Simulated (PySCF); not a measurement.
H2Cl2FGaO (SMILES O.[F][Ga]([Cl])[Cl]), singlet, geometry from GFN2-xTB (such geometries of metal compounds can be far from the true shape), with bond 6-5 at 1.8 times its length; CASSCF(4,6)/STO-3G (PySCF).

The PySCF input:
```python
from pyscf import gto, scf, mcscf
import numpy

mol = gto.M(
    atom='''
Ga    0.172538    0.065838   -0.028480
F     1.628865   -0.992376   -0.039066
Cl   -0.135113    1.051162    1.780581
Cl   -0.539876    0.521456   -1.930750
O    -0.910245   -1.886864    0.363700
H    -0.380282   -2.539513    1.886272
H    -0.635875   -2.499733   -0.331824
''',
    basis='sto-3g',
    charge=0,
    spin=0,
    verbose=4,
)

mf = scf.RHF(mol)
mf.kernel()
mc = mcscf.CASSCF(mf, 6, 4)
mc.fix_spin_(ss=0.0)
mc.kernel()
occ = numpy.linalg.eigvalsh(mc.fcisolver.make_rdm1(mc.ci, mc.ncas, mc.nelecas))[::-1]
ss = mc.fcisolver.spin_square(mc.ci, mc.ncas, mc.nelecas)[0]
print('natural occupations', occ.round(4), ' <S^2>', round(ss, 4))
```

The log (banner, timings and long lists left out):

```
PySCF version 2.14.0

[INPUT] verbose = 4
[INPUT] num. atoms = 7
[INPUT] num. electrons = 84
[INPUT] charge = 0
[INPUT] spin (= nelec alpha-beta = 2S) = 0
[INPUT] symmetry False subgroup None
[INPUT] Mole.unit = angstrom
[INPUT] Symbol           X                Y                Z      unit          X                Y                Z       unit  Magmom
[...]
nuclear repulsion = 585.523882951085
number of shells = 26
number of NR pGTOs = 144
number of NR cGTOs = 48
basis = sto-3g
ecp = {}

******** <class 'pyscf.scf.hf.RHF'> ********
method = RHF
initial guess = minao
damping factor = 0
level_shift factor = 0
DIIS = <class 'pyscf.scf.diis.CDIIS'>
diis_start_cycle = 1
diis_space = 8
diis_damp = 0
SCF conv_tol = 1e-09
SCF conv_tol_grad = None
SCF max_cycles = 50
direct_scf = True
direct_scf_tol = 1e-13
Set gradient conv threshold to 3.16228e-05
Initial guess from minao.
init E= -2979.69697015503
[...]
cycle= 1 E= -2982.81914720123  delta_E= -3.12  |g|= 0.553  |ddm|= 3.06
[...]
cycle= 2 E= -2982.97117784968  delta_E= -0.152  |g|= 0.344  |ddm|= 1.46
[...]
cycle= 3 E= -2983.01514182007  delta_E= -0.044  |g|= 0.0821  |ddm|= 0.532
[...]
cycle= 4 E= -2983.02017430647  delta_E= -0.00503  |g|= 0.0298  |ddm|= 0.214
[...]
cycle= 5 E= -2983.02093874587  delta_E= -0.000764  |g|= 0.00691  |ddm|= 0.106
[...]
cycle= 6 E= -2983.02099217103  delta_E= -5.34e-05  |g|= 0.00271  |ddm|= 0.0266
[...]
cycle= 7 E= -2983.02100304014  delta_E= -1.09e-05  |g|= 0.000707  |ddm|= 0.0159
[...]
cycle= 8 E= -2983.02100384023  delta_E= -8e-07  |g|= 0.000233  |ddm|= 0.00432
[...]
cycle= 9 E= -2983.02100392701  delta_E= -8.68e-08  |g|= 6.78e-05  |ddm|= 0.00146
[...]
cycle= 10 E= -2983.0210039349  delta_E= -7.88e-09  |g|= 3.45e-05  |ddm|= 0.000338
[...]
cycle= 11 E= -2983.02100393749  delta_E= -2.59e-09  |g|= 1.15e-05  |ddm|= 0.00025
[...]
cycle= 12 E= -2983.02100393778  delta_E= -2.86e-10  |g|= 3.35e-06  |ddm|= 8.07e-05
[...]
Extra cycle  E= -2983.02100393779  delta_E= -1.64e-11  |g|= 2.22e-06  |ddm|= 9.43e-06
converged SCF energy = -2983.02100393779

******** <class 'pyscf.mcscf.mc1step.CASSCF'> ********
CAS (2e+2e, 6o), ncore = 40, nvir = 2
max_cycle_macro = 50
max_cycle_micro = 4
conv_tol = 1e-07
conv_tol_grad = None
orbital rotation max_stepsize = 0.02
orbital rotation threshold for CI restart = 0.01
augmented hessian ah_max_cycle = 30
augmented hessian ah_conv_tol = 1e-12
augmented hessian ah_linear dependence = 1e-14
augmented hessian ah_level shift = 1e-08
augmented hessian ah_start_tol = 2.5
augmented hessian ah_start_cycle = 3
augmented hessian ah_grad_trust_region = 3
kf_trust_region = 3
kf_interval = 4
ci_response_space = 4
ci_grad_trust_region = 3
with_dep4 0
natorb = False
canonicalization = True
sorting_mo_energy = False
ao2mo_level = 2
internal_rotation = False
******** <class 'pyscf.fci.addons.SpinPenaltyFCISolver'> ********
max. cycles = 50
conv_tol = 1e-08
davidson only = True
linear dependence = 1e-12
level shift = 0.001
max iter space = 12
nroots = 1
pspace_size = 400
spin = None
CASCI E = -2983.02408203755  S^2 = 0.0000000
Set conv_tol_grad to 0.000316228
macro iter   1 ( 21 JK    4 micro), CASSCF E = -2983.02675110288  dE = -2.66906533e-03  S^2 = 0.0000000
               |grad[o]|=0.016  |grad[c]|=0.0136  |ddm|=0.124  |maxRot[o]|=0.256
macro iter   2 ( 21 JK    4 micro), CASSCF E = -2983.02922660842  dE = -2.47550554e-03  S^2 = 0.0000000
               |grad[o]|=0.0237  |grad[c]|=0.0505  |ddm|=0.0387  |maxRot[o]|=0.266
macro iter   3 ( 21 JK    4 micro), CASSCF E = -2983.03113912346  dE = -1.91251504e-03  S^2 = 0.0000000
               |grad[o]|=0.0288  |grad[c]|=0.145  |ddm|=0.0387  |maxRot[o]|= 0.22
macro iter   4 ( 21 JK    4 micro), CASSCF E = -2983.03315308069  dE = -2.01395722e-03  S^2 = 0.0000000
               |grad[o]|=0.0267  |grad[c]|=0.0202  |ddm|=0.0163  |maxRot[o]|=0.234
macro iter   5 ( 21 JK    4 micro), CASSCF E = -2983.03445667669  dE = -1.30359600e-03  S^2 = 0.0000000
[...]
macro iter  32 (  7 JK    2 micro), CASSCF E = -2983.04081228930  dE = -1.63308734e-04  S^2 = 0.0000000
               |grad[o]|=0.00192  |grad[c]|=0.00208  |ddm|=0.00362  |maxRot[o]|=0.0354
macro iter  33 (  7 JK    2 micro), CASSCF E = -2983.04100293020  dE = -1.90640893e-04  S^2 = 0.0000000
               |grad[o]|=0.00153  |grad[c]|=0.00525  |ddm|=0.0055  |maxRot[o]|=0.0497
macro iter  34 (  6 JK    2 micro), CASSCF E = -2983.04110533837  dE = -1.02408174e-04  S^2 = 0.0000000
               |grad[o]|=0.00232  |grad[c]|=0.00292  |ddm|=0.00388  |maxRot[o]|=0.0421
macro iter  35 ( 15 JK    4 micro), CASSCF E = -2983.04068862240  dE =  4.16715969e-04  S^2 = 0.0000000
               |grad[o]|=0.00208  |grad[c]|=0.0181  |ddm|=0.0111  |maxRot[o]|=0.115
macro iter  36 ( 21 JK    4 micro), CASSCF E = -2983.04073635872  dE = -4.77363196e-05  S^2 = 0.0000000
               |grad[o]|=0.00383  |grad[c]|=0.00289  |ddm|=0.00217  |maxRot[o]|=0.0311
macro iter  37 ( 21 JK    4 micro), CASSCF E = -2983.04063642604  dE =  9.99326808e-05  S^2 = 0.0000000
               |grad[o]|=0.00193  |grad[c]|=0.00435  |ddm|=0.00258  |maxRot[o]|=0.0217
macro iter  38 ( 21 JK    4 micro), CASSCF E = -2983.04073333203  dE = -9.69059856e-05  S^2 = 0.0000000
               |grad[o]|=0.00222  |grad[c]|=0.00186  |ddm|=0.000913  |maxRot[o]|=0.0202
macro iter  39 ( 21 JK    4 micro), CASSCF E = -2983.04082225935  dE = -8.89273228e-05  S^2 = 0.0000000
               |grad[o]|=0.00158  |grad[c]|=0.00277  |ddm|=0.00132  |maxRot[o]|=0.103
macro iter  40 ( 17 JK    4 micro), CASSCF E = -2983.04044744132  dE =  3.74818031e-04  S^2 = 0.0000000
               |grad[o]|=0.00143  |grad[c]|=0.011  |ddm|=0.00673  |maxRot[o]|=0.0787
macro iter  41 ( 21 JK    4 micro), CASSCF E = -2983.04057178283  dE = -1.24341514e-04  S^2 = 0.0000000
               |grad[o]|=0.00304  |grad[c]|=0.00129  |ddm|=0.00126  |maxRot[o]|=0.0348
macro iter  42 ( 21 JK    4 micro), CASSCF E = -2983.04055782946  dE =  1.39533709e-05  S^2 = 0.0000000
               |grad[o]|=0.00196  |grad[c]|=0.00512  |ddm|=0.00361  |maxRot[o]|=0.0486
macro iter  43 ( 25 JK    4 micro), CASSCF E = -2983.04065580614  dE = -9.79766769e-05  S^2 = 0.0000000
               |grad[o]|=0.00194  |grad[c]|=0.000438  |ddm|=0.00179  |maxRot[o]|= 0.04
macro iter  44 ( 21 JK    4 micro), CASSCF E = -2983.04064952429  dE =  6.28185126e-06  S^2 = 0.0000000
               |grad[o]|=0.00169  |grad[c]|=0.0042  |ddm|=0.00297  |maxRot[o]|=0.0552
macro iter  45 ( 25 JK    4 micro), CASSCF E = -2983.04073536441  dE = -8.58401213e-05  S^2 = 0.0000000
               |grad[o]|=0.00172  |grad[c]|=0.000394  |ddm|=0.00167  |maxRot[o]|=0.0323
macro iter  46 ( 21 JK    4 micro), CASSCF E = -2983.04072807588  dE =  7.28853320e-06  S^2 = 0.0000000
               |grad[o]|=0.00161  |grad[c]|=0.00381  |ddm|=0.00262  |maxRot[o]|=0.0621
macro iter  47 ( 25 JK    4 micro), CASSCF E = -2983.04080420912  dE = -7.61332431e-05  S^2 = 0.0000000
               |grad[o]|=0.00161  |grad[c]|=0.000355  |ddm|=0.00156  |maxRot[o]|=0.0275
macro iter  48 ( 21 JK    4 micro), CASSCF E = -2983.04079460355  dE =  9.60556827e-06  S^2 = 0.0000000
               |grad[o]|=0.00152  |grad[c]|=0.00355  |ddm|=0.00237  |maxRot[o]|=0.0659
macro iter  49 ( 25 JK    4 micro), CASSCF E = -2983.04086258895  dE = -6.79854020e-05  S^2 = 0.0000000
               |grad[o]|=0.00153  |grad[c]|=0.00032  |ddm|=0.00146  |maxRot[o]|=0.0249
macro iter  50 ( 21 JK    4 micro), CASSCF E = -2983.04085509287  dE =  7.49608398e-06  S^2 = 0.0000000
               |grad[o]|=0.00143  |grad[c]|=0.00352  |ddm|=0.00234  |maxRot[o]|=0.0569
1-step CASSCF not converged,  50 macro (814 JK 170 micro) steps
CASSCF canonicalization
Density matrix diagonal elements [1.98807395 1.93920126 0.00893269 0.0396035  0.01625189 0.00793672]
CASSCF energy = -2983.04085509287
CASCI E = -2983.04085509287  E(CI) = -5.96827402919689  S^2 = 0.0000000
natural occupations [1.9889 1.9578 0.0436 0.0096 0.     0.    ]  <S^2> 0.0
```

Convergence was not reached.
